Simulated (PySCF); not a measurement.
Parent: `[CH3:1][S:2][GeH3:3]`, CH6GeS.

Level of theory: PBE0-D3(BJ)/def2-SVP geometry optimisation, gas phase (PySCF). One conformer each, not checked by frequencies here.

| coordinate of the parent | value |
| --- | --- |
| C1–S2 | 1.820 Å |
| S2–Ge3 | 2.220 Å |
| C1–S2–Ge3 | 99.5° |

Task: How does the shared frame change in `[CH3:1][S:2][GeH2:3][O:4][SiH3:5]` with C1–S2–Ge3–O4 -70°, S2–Ge3–O4–Si5 -30°, CH8GeOSSi? Atoms pair as C1 = C1, S2 = S2, Ge3 = Ge3 (parent first).

Result: 
```tsv
parent	relative	value in the relative	change
C1–S2	C1–S2	1.823 Å	+0.003
S2–Ge3	S2–Ge3	2.211 Å	-0.009
C1–S2–Ge3	C1–S2–Ge3	99.6°	+0.1
```

Of the parent's bonds, S2–Ge3 changes most (-0.009 Å). Bonds of the relative outside the shared frame: Ge3–O4 1.780, O4–Si5 1.663 Å. Point group Cs → C1.

Task: How does the shared frame change in `[CH3:1][S:2][GeH2:3][C:4]([F:5])([F:6])[C:7]([F:8])([F:9])[F:10]` with C1–S2–Ge3–C4 68°, S2–Ge3–C4–F5 -42°, C3H5F5GeS? Atoms pair as C1 = C1, S2 = S2, Ge3 = Ge3 (parent first).

Result: 
```json
{"parent": "C1–S2", "relative": "C1–S2", "value in the relative": "1.823 Å", "change": "+0.003"}
{"parent": "S2–Ge3", "relative": "S2–Ge3", "value in the relative": "2.204 Å", "change": "-0.016"}
{"parent": "C1–S2–Ge3", "relative": "C1–S2–Ge3", "value in the relative": "100.1°", "change": "+0.6"}
```

Of the parent's bonds, S2–Ge3 changes most (-0.016 Å). Bonds of the relative outside the shared frame: Ge3–C4 2.016, C4–F5 1.355, C4–F6 1.353, C4–C7 1.532, C7–F8 1.329, C7–F9 1.326, C7–F10 1.330 Å. Point group Cs → C1.

Task: How does the shared frame change in `[CH3:1][S:2][GeH2:3][c:4]1[cH:5][cH:6][cH:7][cH:8][cH:9]1` with C1–S2–Ge3–C4 -59°, S2–Ge3–C4–C5 149°, C7H10GeS? Atoms pair as C1 = C1, S2 = S2, Ge3 = Ge3 (parent first).

Result: 
| parent | relative | value in the relative | change |
| --- | --- | --- | --- |
| C1–S2 | C1–S2 | 1.821 Å | +0.001 |
| S2–Ge3 | S2–Ge3 | 2.222 Å | +0.002 |
| C1–S2–Ge3 | C1–S2–Ge3 | 99.5° | 0.0 |

No shared bond changes by more than 0.004 Å. Bonds of the relative outside the shared frame: Ge3–C4 1.948, C4–C5 1.400, C5–C6 1.395, C6–C7 1.394, C7–C8 1.395, C8–C9 1.394, C4–C9 1.401 Å. Point group Cs → C1.

Task: How does the shared frame change in `[CH3:1][S:2][GeH2:3][c:4]1[cH:5][cH:6][cH:7][o:8]1` with C1–S2–Ge3–C4 65°, S2–Ge3–C4–C5 20°, C5H8GeOS? Atoms pair as C1 = C1, S2 = S2, Ge3 = Ge3 (parent first).

Result: 
```json
{"parent": "C1–S2", "relative": "C1–S2", "value in the relative": "1.822 Å", "change": "+0.002"}
{"parent": "S2–Ge3", "relative": "S2–Ge3", "value in the relative": "2.218 Å", "change": "-0.002"}
{"parent": "C1–S2–Ge3", "relative": "C1–S2–Ge3", "value in the relative": "99.2°", "change": "-0.3"}
```

No shared bond changes by more than 0.004 Å. Bonds of the relative outside the shared frame: Ge3–C4 1.934, C4–C5 1.370, C5–C6 1.428, C6–C7 1.364, C7–O8 1.346, C4–O8 1.360 Å. Point group Cs → C1.

Run times: 5 timed runs behind this (PBE0-D3(BJ)/def2-SVP geometry optimisation; inputs of 9 to 19 atoms) needed 20 s to 9.4 min of wall time each (median 3.5 min), on one thread of various Arm Neoverse processors. The hosts were shared with other jobs.
